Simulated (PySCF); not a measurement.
Intended: tetraarsenic (As4), singlet, geometry from GFN2-xTB, BLYP/STO-3G in PySCF.

The PySCF input:
```python
from pyscf import gto, scf, dft

mol = gto.M(
    atom='''
As   -1.86740090    0.16194564   -2.02758104
As    1.25362146    2.44264376    0.29397628
As    1.87515006   -1.92732215   -0.62748624
As   -1.26137063   -0.67726724    2.36109098
''',
    basis='sto-3g',
    verbose=4,
)

mf = dft.RKS(mol)
mf.xc = 'blyp'
mf.kernel()
```

What the program printed (banner, timings and long lists left out):

```
WARN: HOMO -0.143697192283136 == LUMO -0.142971416964233

cycle= 32 E= -8838.40581136144  delta_E= -1.93  |g|= 0.695  |ddm|= 5.33
  HOMO = -0.119419486178557  LUMO = -0.116192309469961  gap/eV = 0.08782
cycle= 33 E= -8837.33750543409  delta_E= 1.07  |g|=  1.3  |ddm|= 2.26
  HOMO = -0.116091612284517  LUMO = -0.109903070826799  gap/eV = 0.16840
cycle= 34 E= -8836.85747815402  delta_E= 0.48  |g|= 1.26  |ddm|= 0.685
  HOMO = -0.124369901777865  LUMO = -0.10454392843012  gap/eV = 0.53949
cycle= 35 E= -8836.33292186637  delta_E= 0.525  |g|= 0.775  |ddm|= 0.849
  HOMO = -0.194816197255978  LUMO = 0.00379061688855981  gap/eV = 5.40437
cycle= 36 E= -8836.07749577368  delta_E= 0.255  |g|= 0.659  |ddm|=  7.9
  HOMO = 0.652122377396271  LUMO = 0.660457392783926  gap/eV = 0.22681
cycle= 37 E= -8770.23757993836  delta_E= 65.8  |g|= 3.16  |ddm|= 6.78
  HOMO = 0.160473697179111  LUMO = 0.262456636653684  gap/eV = 2.77510
cycle= 38 E= -8836.06644555889  delta_E= -65.8  |g|= 0.444  |ddm|= 6.84
  HOMO = -0.0435433519256744  LUMO = 0.0322614877218088  gap/eV = 2.06275
cycle= 39 E= -8836.16032977459  delta_E= -0.0939  |g|= 0.472  |ddm|= 5.68
  HOMO = -0.113718498630872  LUMO = 0.10461392549007  gap/eV = 5.94113
cycle= 40 E= -8836.12889386999  delta_E= 0.0314  |g|= 0.369  |ddm|=    8
  HOMO = -0.0238055043258861  LUMO = 0.00746442513559448  gap/eV = 0.85090
cycle= 41 E= -8836.21945761651  delta_E= -0.0906  |g|= 0.635  |ddm|= 7.99
  HOMO = -0.00185116363201034  LUMO = 0.0240715884685059  gap/eV = 0.70539
cycle= 42 E= -8836.16368341001  delta_E= 0.0558  |g|= 0.526  |ddm|=  5.6
  HOMO = 0.0211865442942179  LUMO = 0.0340970916157712  gap/eV = 0.35131
cycle= 43 E= -8836.14041582052  delta_E= 0.0233  |g|= 0.45  |ddm|= 0.129
  HOMO = 0.00754766887535602  LUMO = 0.102908125072771  gap/eV = 2.59489
cycle= 44 E= -8836.12075085008  delta_E= 0.0197  |g|= 0.403  |ddm|= 0.157
  HOMO = -0.0407036772345907  LUMO = 0.0926372549003243  gap/eV = 3.62839
cycle= 45 E= -8836.13293159127  delta_E= -0.0122  |g|= 0.393  |ddm|= 5.67
  HOMO = 0.0281481910005286  LUMO = 0.187937528640848  gap/eV = 4.34809
cycle= 46 E= -8836.11116980201  delta_E= 0.0218  |g|= 0.41  |ddm|= 0.118

WARN: HOMO 0.0836467256903917 == LUMO 0.0837671246615434

cycle= 47 E= -8819.68940655613  delta_E= 16.4  |g|=  2.4  |ddm|= 5.43

WARN: HOMO 0.284570853000043 == LUMO 0.284718318544384

cycle= 48 E= -8801.94252231506  delta_E= 17.7  |g|= 3.45  |ddm|=  3.1
  HOMO = 0.780609344801642  LUMO = 0.785828823109196  gap/eV = 0.14203
cycle= 49 E= -8770.22202348181  delta_E= 31.7  |g|=  3.2  |ddm|= 7.32
  HOMO = 0.740162858263003  LUMO = 0.745272277799145  gap/eV = 0.13903
cycle= 50 E= -8770.26377179051  delta_E= -0.0417  |g|= 3.16  |ddm|= 0.0772
SCF not converged.
SCF energy = -8770.26377179051
```

Task: Diagnose this run.

Result: Coordinates in bohr were typed where the program reads ångström. The run doesn't converge: `SCF not converged.`. Mend: convert the coordinates to ångström or declare the unit.
```diff
     atom='''
-As   -1.86740090    0.16194564   -2.02758104
-As    1.25362146    2.44264376    0.29397628
-As    1.87515006   -1.92732215   -0.62748624
-As   -1.26137063   -0.67726724    2.36109098
+As   -0.98818600    0.08569794   -1.07294968
+As    0.66338791    1.29259141    0.15556555
+As    0.99228668   -1.01989496   -0.33205142
+As   -0.66748859   -0.35839439    1.24943554
 ''',
```
The mended run converges to -8842.04808 Eh.
